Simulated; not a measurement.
Species: (HSiO1.5)10 cage, 5-membered prism (charge 0, multiplicity 1).

**Question.** Predict the vertical ionisation energy (Delta-SCF), dipole moment and LUMO from PBE0-D3(BJ)/def2-SVP // PBE-D3(BJ)/def2-SVP run with an electronic-structure code.

**Answer.** 
```json
{
  "vertical ionisation energy (Delta-SCF)": "10.33 eV",
  "dipole_moment": "0.00 D",
  "LUMO": "0.60 eV"
}
```
